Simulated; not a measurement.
## Worked example: the barrier

An elementary step of CH6BNS, closed shell (CH₆BNS ([CH3][NH][BH][SH]) → CH₄BN ([BH][N][CH3]) + H₂S; bonds formed: S2–H5; bonds broken: B1–S2, N3–H5). “Start” is the structure reached by relaxing down from the saddle towards the reactants; PBE0-D4/def2-TZVP structures. The saddle:

```xyz
10
angstrom
B 0.1465 -0.9818 -0.0619
S 1.5330 -1.1547 -1.5485
N -0.1435 0.3154 -0.1292
C -1.1011 1.0106 0.6835
H 1.1359 0.1885 -1.3587
H -0.1292 -1.9894 0.5144
H 2.6510 -1.0609 -0.8043
H -0.6109 1.8153 1.2428
H -1.8602 1.4877 0.0538
H -1.6215 0.3694 1.4080
```

Computed with an electronic-structure code (basis: def2-TZVPP and def2-QZVPP); correlated methods freeze the cores.

Energies in eV:

| quantity | saddle | start |
| --- | --- | --- |
| Hartree–Fock, triple zeta (X = 3) | -14096.18943 | -14099.60731 |
| Hartree–Fock, quadruple zeta (X = 4) | -14096.65992 | -14100.07272 |
| MP2 correlation, X = 3 | -18.80022 | -18.19400 |
| MP2 correlation, X = 4 | -20.10925 | -19.50541 |
| CCSD(T) correlation, X = 3 | -20.81424 | -20.24009 |

Q: Work out the barrier at the basis limit: extrapolate Hartree–Fock as E(X) = E∞ + A exp(−7.88 √X) and the MP2 correlation as E(X) = E∞ + B X^−2.97 (the exponents that Neese and Valeev fitted for def2-TZVPP and QZVPP), then add CCSD(T) − MP2 in triple zeta.

A: Each step is linear, so take the differences first (saddle − start): Hartree–Fock 3.41788 (X = 3) and 3.41280 (X = 4); MP2 correlation -0.60622 and -0.60384; CCSD(T) correlation -0.57415.
Two points give E∞ = E(4) + w [E(4) − E(3)], with w = 1/(exp(7.88 (2 − √3)) − 1) = 0.1377 for Hartree–Fock and w = 1/((4/3)^2.97 − 1) = 0.7407 for the correlation.
Hartree–Fock: 3.41280 + 0.1377 × (-0.00508) = 3.4121 eV.
MP2 correlation: -0.60384 + 0.7407 × 0.00238 = -0.6021 eV.
CCSD(T) − MP2: -0.57415 − (-0.60622) = 0.0321 eV.
Sum: 3.4121 + (-0.6021) + 0.0321 = 2.8421 eV, or 65.54 kcal/mol. Plain CCSD(T) in triple zeta gives 2.8437 eV, so the larger basis shifts the result by -0.0016 eV.

The T1 diagnostic stays at or below 0.015.

Labels in which every atom is bracketed show which atoms are joined, not bond orders.

For scale, one of the runs: CCSD(T)/def2-TZVPP, 219 basis functions, launched by `dft run in.yaml --threads 4 --pin off --events-out ev --progress --plain --max-ram 9574MiB`. Time: 62 s of wall clock on 4 CPU threads of an Arm Neoverse V1; the host was shared. Peak host memory: 3.3 GiB.
